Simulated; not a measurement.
Reaction (formal exchange of groups at the Al–O bond): `C[O][Al]([CH3])[F]` + `F[SiH3]` → `[CH3][Al]([F])[SiH2]F` + CH₃OH

Isolated molecules relaxed with PBE0-D4/def2-TZVP; ΔE leaves out vibrations. CCSD(T)/CBS is the MP2 limit (def2-TZVPP, def2-QZVPP) plus CCSD(T) − MP2 in def2-TZVPP, frozen cores. This one scheme is used for every species. Functionals use def2-TZVPP. B3LYP here is the variant with VWN-RPA as its local correlation; programs differ in this. Each species was taken in one conformer, which may not be the lowest.

```csv
level,ΔE (kJ/mol),difference from CCSD(T)/CBS
PBE-D4,125.6,-23.1
r2SCAN-D4,147.5,-1.2
PBE0-D4,131.6,-17.1
B2PLYP,155.5,6.8
PBE,125.3,-23.4
r2SCAN,147.5,-1.2
PBE0,131.5,-17.2
B3LYP,149.0,0.3
HF/def2-TZVPP,163.8,15.1
MP2/def2-TZVPP,162.0,13.3
SCS-MP2/def2-TZVPP,162.3,13.6
CCSD/def2-TZVPP,153.1,4.4
CCSD(T)/def2-TZVPP,151.4,2.7
MP2/def2-QZVPP,160.8,12.1
SCS-MP2/def2-QZVPP,161.1,12.4
MP2/CBS(def2),159.2,10.5
CCSD(T)/CBS,148.7,0
```

Largest T1 diagnostic among the species: 0.012.

From PBE to PBE0 (25 % exact exchange), in def2-TZVPP and without D4, ΔE moves by +6.2 kJ/mol.

CCSD(T)/CBS has its own doubt, a few kJ/mol and more with outer-core shells, so smaller differences from it don't rank the levels.

Wall times of runs on species here (5 to 11 atoms): PBE-D4/def2-TZVPP single point (4 runs), 0.65 to 1.7 s each on 2 to 4 threads; CCSD(T)/def2-QZVPP single point (2 runs), 13 to 87 s each on 2 threads. They ran on Arm Neoverse V2 or Intel Xeon Platinum 8488C (where recorded). Some hosts were shared, and the program was a development build.
